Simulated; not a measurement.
`C[CH2][Al]([CH3])[F]` + `N[SiH](O)Cl` → `C[CH2][Al]([OH])[F]` + `C[SiH](N)Cl`  (redistribution)

Isolated molecules relaxed with PBE0-D4/def2-TZVP; ΔE leaves out vibrations. CCSD(T)/CBS is the MP2 limit (def2-TZVPP, def2-QZVPP) plus CCSD(T) − MP2 in def2-TZVPP, frozen cores. DFT in def2-TZVPP. One conformer a species, not always the lowest.

`C[CH2][Al]([CH3])[F]`:

```xyz
13

C    -0.288   -0.069    1.770
C     0.667    0.771    0.921
Al    0.577    0.456   -1.004
C    -0.591   -0.823   -1.885
F     1.586    1.365   -1.956
H    -0.191    0.150    2.837
H    -0.107   -1.140    1.645
H    -1.333    0.106    1.500
H     0.494    1.841    1.095
H     1.704    0.609    1.240
H    -0.431   -0.857   -2.965
H    -1.644   -0.577   -1.709
H    -0.442   -1.832   -1.488
```

`N[SiH](O)Cl`:

Z-matrix (Å, degrees):
```
Si
O 1 1.631
Cl 1 2.058 2 112.6
N 1 1.700 2 111.2 3 116.8
H 1 1.474 2 103.8 3 -116.0
H 2 0.960 1 116.7 3 -67.6
H 4 1.006 1 120.7 2 -147.4
H 4 1.007 1 121.4 2 60.6
```

`C[CH2][Al]([OH])[F]`:

Z-matrix (Å, degrees):
```
C
C 1 1.529
H 1 1.092 2 111.7
H 1 1.092 2 111.7 3 119.3
H 1 1.094 2 111.6 3 -120.3
Al 2 1.940 1 115.7 3 -59.6
H 2 1.097 1 110.5 3 177.9
H 2 1.097 1 110.5 3 62.9
F 6 1.654 2 120.6 1 -179.7
O 6 1.690 2 120.8 1 0.4
H 10 0.956 6 124.0 2 179.9
```

`C[SiH](N)Cl`:

Z-matrix (Å, degrees):
```
C
Si 1 1.853
H 1 1.092 2 110.6
H 1 1.092 2 110.4 3 120.5
H 1 1.093 2 110.6 3 -119.3
N 2 1.706 1 110.0 3 179.0
Cl 2 2.081 1 106.9 3 55.1
H 2 1.480 1 113.9 3 -60.4
H 6 1.008 2 119.7 1 169.1
H 6 1.008 2 120.0 1 -47.8
```

| level | ΔE (eV) |
| --- | --- |
| PBE0-D4 | -0.39 |
| B2PLYP | -0.41 |
| r2SCAN | -0.40 |
| r2SCANh | -0.39 |
| LC-ωPBE | -0.40 |
| RPA@PBE/def2-TZVPP | -0.41 |
| SCS-MP2/def2-TZVPP | -0.43 |
| MP2/CBS(def2) | -0.42 |

(1) What does CCSD(T)/CBS give? (Best estimate.)

Largest T1 diagnostic among the species: 0.011.

Results:

(1) The calculation gave: -0.40 eV. The listed levels differ from it by 0.01, -0.01, 0.00, 0.01, 0.00, -0.01, -0.03, -0.02 eV.

At CCSD(T), def2-SVP lies −0.10 eV from the extrapolated value and def2-TZVPP −0.01 eV. Leaving LDA and LC-ωPBE aside and taking each functional with its dispersion term where it has one, the values, not all of them listed here, spread over 0.06 eV, from BLYP-D4 to B97M-V. LDA lies +0.03 eV from PBE without D4. In def2-TZVPP, CCSD(T) changes the Hartree–Fock value by −0.03 eV (the triples alone add −0.00 eV) and MP2 changes it by −0.05 eV.

CCSD(T)/CBS has its own doubt, a few kJ/mol and more with outer-core shells, so smaller differences from it don't rank the levels.

Wall times of runs on species here (8 to 13 atoms): BLYP-D4/def2-TZVPP single point (4 runs), 1.7 to 2.8 s each on 2 to 4 threads; PBE0-D4/def2-TZVPP single point (4 runs), 2 to 4.1 s each on 2 to 4 threads; B97M-V/def2-TZVPP single point (4 runs), 7 to 12 s each on 2 to 4 threads; MP2/def2-QZVPP single point (4 runs), 16 to 36 s each on 2 to 4 threads; CCSD(T)/def2-TZVPP single point (4 runs), 6 s to 4.1 min each on 2 to 4 threads, plus one NVIDIA H100 GPU for one of the runs; PBE0-D4/def2-TZVP vibrational analysis (4 runs), 95 s to 3.3 min each on 2 to 4 threads, plus one NVIDIA H100 GPU for one of the runs. They ran on AMD EPYC 7R13 or Arm Neoverse V2 (where recorded). Some hosts and some GPUs were shared, and the program was a development build.
